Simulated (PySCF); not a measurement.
Identify the unknown among the candidates.

All candidates are C4H5F3O3.

- 1H NMR: chemical shifts (computed TMS as zero) by class: 4.61 (2 H), 4.01 (3 H) ppm [GIAO PBE0/pcSseg-1]
- 13C NMR: chemical shifts (computed TMS as zero) by class: 173.9 (1 C), 131.3 (1 C), 68.2 (1 C), 54.9 (1 C) ppm [GIAO PBE0/pcSseg-1]
- Triplet: lowest triplet excitation (Tamm–Dancoff): 5.41 eV [TDA PBE0/def2-SVPD]
- Dipole: 4.10 D [PBE0/def2-SVPD]
- NMR, other nuclei: isotropic shieldings of nuclei other than C and H, by class: -108 (1 O), 154 (1 O), 228 (1 O), 247 (3 F) ppm [GIAO PBE0/pcSseg-1]
- UV, first state: lowest singlet excitation: 5.97 eV (208 nm, f = 0.001) [TDDFT PBE0/def2-SVPD]
- Rotational structure: rotational constants A, B, C: 3.178, 0.711, 0.689 GHz [GFN2-xTB]
- UV, strongest line: among the 6 lowest singlet transitions: S3 at 8.07 eV (154 nm, f = 0.110) [TDDFT PBE0/def2-SVPD]

Gas-phase values; electronic properties from PySCF, density fitting. Levels stand in brackets. Isolated species at its GFN2-xTB geometry (one conformer only). NMR values are class means; diastereotopic atoms form classes of their own.

Question: Which candidate is it?
A. `COC(=O)COC(F)(F)F`
B. `O=C(O)CCOC(F)(F)F`
C. `CO[C@H](C(=O)O)C(F)(F)F`
D. `FC(F)(F)C1OCOCO1`
E. `FC(F)(F)OC1OCCO1`

Answer: A. It is `COC(=O)COC(F)(F)F`. Numbering: `[CH3:1][O:2][C:3](=[O:4])[CH2:5][O:6][C:7]([F:8])([F:9])[F:10]`. Its formula, C4H5F3O3, gives 1 degree of unsaturation: 0 rings and 1 π bond in the structure found. 4 carbons fall into 4 classes; from least to most shielded: ester carbonyl carbon [C3] (173.9 ppm), CF3 carbon [C7] (131.3 ppm), sp3 carbon bound to oxygen [C5] (68.2 ppm), methoxy carbon [C1] (54.9 ppm). Hydrogen classes from least to most shielded: 2 H on an sp3 carbon bound to oxygen, C5 (4.61 ppm), 3 H on a methoxy carbon, C1 (4.01 ppm). The other shieldings belong to: -108 ppm, ester carbonyl oxygen [O4]; 154 ppm, ester single-bonded oxygen [O2]; 228 ppm, ether oxygen [O6]; 247 ppm, fluorine of a CF3 group [F8/F9/F10]. S1 is mainly HOMO→LUMO (weight 0.96); the largest Löwdin shares of the orbital it empties are 0.62 on the ester carbonyl oxygen, 0.10 on the sp3 carbon bound to oxygen, 0.09 on the ester carbonyl carbon and 0.09 on the ester single-bonded oxygen, of the orbital it fills 0.35 on the ester carbonyl carbon, 0.29 on the ester carbonyl oxygen, 0.14 on the ester single-bonded oxygen and 0.10 on the sp3 carbon bound to oxygen. The optimised geometry has point group C1 and is an asymmetric top.

The others, at the same levels:
- `FC(F)(F)OC1OCCO1` fails: it has 3 carbon classes against 4; its computed 13C shifts are 129.6 (1 C), 119.4 (1 C), 66.6 (2 C) ppm, 1H shifts are 6.53 (1 H), 4.39 (2 H), 4.32 (2 H) ppm and rotational constant A is 2.930 GHz (against 3.178 GHz).
- `O=C(O)CCOC(F)(F)F` fails: its computed 13C shifts are 174.6 (1 C), 130.7 (1 C), 66.6 (1 C), 34.7 (1 C) ppm, 1H shifts are 6.33 (1 H), 4.42 (2 H), 2.94 (2 H) ppm and rotational constant A is 3.665 GHz (against 3.178 GHz).
- `FC(F)(F)C1OCOCO1` fails: it has 3 carbon classes against 4; its computed 13C shifts are 128.9 (1 C), 99.4 (1 C), 95.8 (2 C) ppm, 1H shifts are 5.52 (2 H), 5.20 (2 H), 5.11 (1 H) ppm and rotational constant A is 2.779 GHz (against 3.178 GHz).
- `CO[C@H](C(=O)O)C(F)(F)F` fails: its computed 13C shifts are 167.7 (1 C), 132.7 (1 C), 87.7 (1 C), 61.3 (1 C) ppm, 1H shifts are 6.44 (1 H), 4.18 (1 H), 3.77 (3 H) ppm and lowest singlet excitation is 5.71 eV (217 nm, f = 0.001) (against 5.97 eV).

Each candidate is one conformer, not necessarily the lowest. The conformers computed, where there is a choice (atom-mapped SMILES and torsion angles):
- `[CH3:1][O:2][C:3](=[O:4])[CH2:5][O:6][C:7]([F:8])([F:9])[F:10]`: C1–O2–C3–O4 0°, O2–C3–C5–O6 166°, C3–C5–O6–C7 -84°, C5–O6–C7–F8 175°
- `[CH3:1][O:2][C@H:3]([C:4](=[O:5])[OH:6])[C:7]([F:8])([F:9])[F:10]`: C1–O2–C3–C4 -170°, O2–C3–C4–O5 116°, O2–C3–C7–F8 -85°, H–O6–C4–C3 178°

The conformers of `FC(F)(F)OC1OCCO1`, `O=C(O)CCOC(F)(F)F` and `FC(F)(F)C1OCOCO1` aren't listed.

Wall time of the runs with 15 atoms in the input: PBE0/pcSseg-1 NMR shielding (5 runs), 27 to 84 s each; TDDFT PBE0/def2-SVPD (2 runs), 88 s to 2.1 min each. They ran on one thread of various AMD EPYC, Arm Neoverse and Intel Xeon processors (where recorded). Each time covers all that its run computed. Some hosts were shared with other jobs, which can slow a run.
